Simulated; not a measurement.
Reactions of CH5BSeSi (`BC1[SiH2][Se]1`).

Gas-phase electronic energies from the program, PBE0-D4/def2-TZVP geometries. CCSD(T)/CBS adds triple-zeta CCSD(T) − MP2 to the extrapolated MP2 energy (def2 sets, frozen cores). This one scheme is used for every species. DFT in def2-TZVPP. For Ge, Se outer-core shells are correlated without core-valence functions, which leaves a few kJ/mol of doubt a bond. Scalar relativity is left out up to krypton. One conformer a species, not always the lowest.

| reaction | r2SCAN-D4 (kcal/mol) | MP2/CBS(def2) (kcal/mol) | CCSD(T)/CBS(def2) (kcal/mol) |
| --- | --- | --- | --- |
| `BC1[SiH2][Se]1` + `N[SiH2]F` → `BN[SiH2]F` + `C1[SiH2][Se]1` | -21.2 | -20.7 | -21.5 |
| `BC1[SiH2][Se]1` + `C[NH][GeH3]` → `B[N](C)[GeH3]` + `C1[SiH2][Se]1` | -27.4 | -27.5 | -27.9 |
| `BC1[SiH2][Se]1` + `C[SiH2]Cl` → `BC[SiH2]Cl` + `C1[SiH2][Se]1` | 6.5 | 6.9 | 6.3 |
| `BC1[SiH2][Se]1` + `[CH3][GeH2][F]` → `[BH2][GeH2][CH3]` + `FC1[SiH2][Se]1` | 52.7 | 57.9 | 53.8 |
| `BC1[SiH2][Se]1` + `F[SiH2]O[SiH2]F` → `B[SiH2]O[SiH2]F` + `FC1[SiH2][Se]1` | 75.4 | 83.7 | 78.6 |
| `BC1[SiH2][Se]1` + `O=COCF` → `BC(F)OC=O` + `C1[SiH2][Se]1` | 13.7 | 15.3 | 13.9 |
| `BC1[SiH2][Se]1` + `[SiH3]N[SiH3]` → `BN([SiH3])[SiH3]` + `C1[SiH2][Se]1` | -19.7 | -19.8 | -20.3 |
| `BC1[SiH2][Se]1` + `N=C=O` → `BN=C=O` + `C1[SiH2][Se]1` | -16.9 | -16.1 | -16.4 |
| `BC1[SiH2][Se]1` + `CC(F)F` → `BC(C)F` + `FC1[SiH2][Se]1` | 27.7 | 29.9 | 28.1 |

Largest T1 diagnostic: 0.018, for `N=C=O`.

Wall times of runs on species here (4 to 12 atoms): PBE0-D4/def2-TZVPP single point (21 runs), 1.1 to 4.5 s each on 2 to 4 threads; PBE0-D4/def2-TZVP vibrational analysis (17 runs), 16 s to 3.5 min each on 2 to 4 threads, plus one NVIDIA H100 GPU for one of the runs. They ran on various AMD EPYC, Arm Neoverse and Intel Xeon processors (where recorded). Some hosts and some GPUs were shared, so the times are rough. The program was a development build.
